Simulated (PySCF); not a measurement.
Computed with PBE-D3(BJ)/def2-TZVP // PBE0-D3(BJ)/def2-TZVP run with PySCF. All species are isolated molecules in the gas phase. One relaxed conformer stands for a flexible species; it need not be the lowest. 

Reference species (SMILES): `C=CCN` (neutral, multiplicity 1).

The LUMO comes out as -0.65 eV.

Changed species: `C(=N\C)/C`.

Question: Give the shifts of the LUMO.

Answer: the LUMO falls by 0.33 eV, to -0.98 eV.
